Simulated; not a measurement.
Isoelectronic series with 67 electrons, each ion in its NIST ground configuration. Calculated with a radial shooting solver on a logarithmic mesh with Libxc functionals: scalar-relativistic Kohn-Sham, PBE, spin-unpolarised, spherical densities, point nucleus. Total energies (hartree) and orbital eigenvalues (eV):

ion             configuration  E (hartree)         5p         5s
Pb15+  [Kr] 4d10 4f14 5s2 5p5  -20809.3433  -358.3579  -424.2126
Bi16+  [Kr] 4d10 4f14 5s2 5p5  -21446.1529  -392.2038  -462.1967
Po17+  [Kr] 4d10 4f14 5s2 5p5  -22094.9295  -427.3201  -501.6333
At18+  [Kr] 4d10 4f14 5s2 5p5  -22755.8168  -463.7032  -542.5284
Rn19+  [Kr] 4d10 4f14 5s2 5p5  -23428.9652  -501.3507  -584.8896
Fr20+  [Kr] 4d10 4f14 5s2 5p5  -24114.5325  -540.2607  -628.7263
Ra21+  [Kr] 4d10 4f14 5s2 5p5  -24812.6842  -580.4325  -674.0491
Ac22+  [Kr] 4d10 4f14 5s2 5p5  -25523.5935  -621.8658  -720.8702
Th23+  [Kr] 4d10 4f14 5s2 5p5  -26247.4426  -664.5609  -769.2030
Pa24+  [Kr] 4d10 4f14 5s2 5p5  -26984.4228  -708.5188  -819.0623
U25+   [Kr] 4d10 4f14 5s2 5p5  -27734.7347  -753.7407  -870.4640
Np26+  [Kr] 4d10 4f14 5s2 5p5  -28498.5899  -800.2284  -923.4256

Time and hardware: 12 timed runs behind this took 0.22 to 0.28 s of wall time each (median 0.24 s), on one thread (processor not recorded).
